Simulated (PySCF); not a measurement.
Constitutional and geometric isomers with formula H8OSi3. All species are isolated molecules in the gas phase. One relaxed conformer stands for each flexible species; it need not be the lowest. Strings in code marks are SMILES.

The T1 excitation (TDA) from two functionals at the same geometries (PBE0-D3(BJ)/def2-TZVP), both in PySCF: PBE-D3(BJ)/def2-TZVP and B3LYP-D3(BJ)/def2-TZVP. B3LYP has the VWN-RPA correlation part, as in Gaussian. Excitations are Tamm–Dancoff values on a coarser integration grid. The basis has no diffuse functions, so Rydberg states are missing or too high.

```csv
species,B3LYP-D3(BJ)/def2-TZVP (eV)
`O[SiH]([SiH3])[SiH3]` (H–O–Si–Si torsion 57°),4.88
`[SiH3]O[SiH2][SiH3]` (Si–O–Si–Si torsion 9°),5.45
"`O[SiH2][SiH2][SiH3]` (H–O–Si–Si torsion 178°, O–Si–Si–Si torsion 51°)",5.38
```

What does PBE-D3(BJ)/def2-TZVP give for each?


- `O[SiH]([SiH3])[SiH3]` (H–O–Si–Si torsion 57°): 4.55
- `[SiH3]O[SiH2][SiH3]` (Si–O–Si–Si torsion 9°): 5.03
- `O[SiH2][SiH2][SiH3]` (H–O–Si–Si torsion 178°, O–Si–Si–Si torsion 51°): 5.03
Over these rows, drawn at random from the members with no instability flagged (it was tested for open shells, ions and some series alone), PBE minus B3LYP-D3(BJ): mean -0.37 eV, from -0.42 eV to -0.33 eV.
